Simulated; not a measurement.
Reactions of BH5OSi (`B[SiH2]O`).

Isolated molecules relaxed with PBE0-D4/def2-TZVP; ΔE leaves out vibrations. CBS: MP2 limit from def2 TZ/QZ plus the TZ coupled-cluster correction, frozen cores. This one scheme is used for every species. Functionals use def2-TZVPP. def2 core potentials past Kr. For Ga, Ge, Sn outer-core shells are correlated without core-valence functions, which leaves a few kJ/mol of doubt a bond. Scalar relativity is left out up to krypton. One conformer a species, not always the lowest. Close contacts that the SMILES don't draw, and that count in the energies: S···B 2.08 Å in `B[SiH2]SC#N`.

```json
{"reaction": "`B[SiH2]O` + `[CH3][Ga]1[CH2][S]1` → `O[SiH2][Ga]1[CH2][S]1` + `BC`", "CCSD(T)/CBS(def2) (kcal/mol)": "-14.5"}
{"reaction": "`B[SiH2]O` + `FC#[C][GeH3]` → `O[SiH2]C#[C][GeH3]` + `BF`", "CCSD(T)/CBS(def2) (kcal/mol)": "?"}
{"reaction": "`B[SiH2]O` + `O[SiH2]F` → `B[SiH2]O[SiH2]F` + H₂O", "CCSD(T)/CBS(def2) (kcal/mol)": "-5.6"}
{"reaction": "`B[SiH2]O` + `[Cl][SnH2][GeH3]` → `B[SiH2][GeH3]` + `[OH][SnH2][Cl]`", "CCSD(T)/CBS(def2) (kcal/mol)": "?"}
{"reaction": "`B[SiH2]O` + `C=CN(CC)C(C)(C)C` → `BN(CC)C(C)(C)C` + `C=C[SiH2]O`", "CCSD(T)/CBS(def2) (kcal/mol)": "-51.7"}
{"reaction": "`B[SiH2]O` + `N[SiH2][SiH3]` → `BN[SiH2][SiH3]` + `O[SiH3]`", "CCSD(T)/CBS(def2) (kcal/mol)": "-40.2"}
{"reaction": "`B[SiH2]O` + `C=C[O][AlH][OH]` → `B[O][AlH][OH]` + `C=C[SiH2]O`", "CCSD(T)/CBS(def2) (kcal/mol)": "-57.1"}
{"reaction": "`B[SiH2]O` + `CN[SiH2]O` → `CN([SiH2]O)[SiH2]O` + BH₃", "CCSD(T)/CBS(def2) (kcal/mol)": "?"}
{"reaction": "`B[SiH2]O` + `BB(C)Cl` → `CB(Cl)[SiH2]O` + `BB`", "CCSD(T)/CBS(def2) (kcal/mol)": "-2.9"}
{"reaction": "`B[SiH2]O` + `N#C[S][GeH3]` → `B[SiH2]SC#N` + `[OH][GeH3]`", "CCSD(T)/CBS(def2) (kcal/mol)": "10.7"}
```

(1) Fill in the missing values. (An estimate is asked.)

Largest T1 diagnostic: 0.015, for `O[SiH2][Ga]1[CH2][S]1`.

Answers

(1) The calculation gave: `B[SiH2]O` + `FC#[C][GeH3]` → `O[SiH2]C#[C][GeH3]` + `BF`: -84.8 kcal/mol; `B[SiH2]O` + `[Cl][SnH2][GeH3]` → `B[SiH2][GeH3]` + `[OH][SnH2][Cl]`: +18.5 kcal/mol; `B[SiH2]O` + `CN[SiH2]O` → `CN([SiH2]O)[SiH2]O` + BH₃: -22.7 kcal/mol.

Wall-clock times of runs on species here (3 to 26 atoms): PBE0-D4/def2-TZVPP single point (30 runs), 0.2 to 11 s each on 2 to 4 threads, plus one NVIDIA H100 GPU for 3 of the runs; PBE0-D4/def2-TZVP relaxation (30 runs), 0.8 s to 3.9 min each on 2 to 4 threads, plus one NVIDIA H100 GPU for 3 of the runs; CCSD(T)/def2-TZVPP single point (30 runs), 0.3 s to 5.7 min each on 2 to 4 threads, plus one NVIDIA H100 GPU for 4 of the runs; PBE0-D4/def2-TZVP vibrational analysis (23 runs), 0.8 s to 4.1 min each on 2 to 4 threads. They ran on various AMD EPYC, Arm Neoverse and Intel Xeon processors (where recorded). Some hosts and some GPUs were shared with other jobs. The program was a development build.
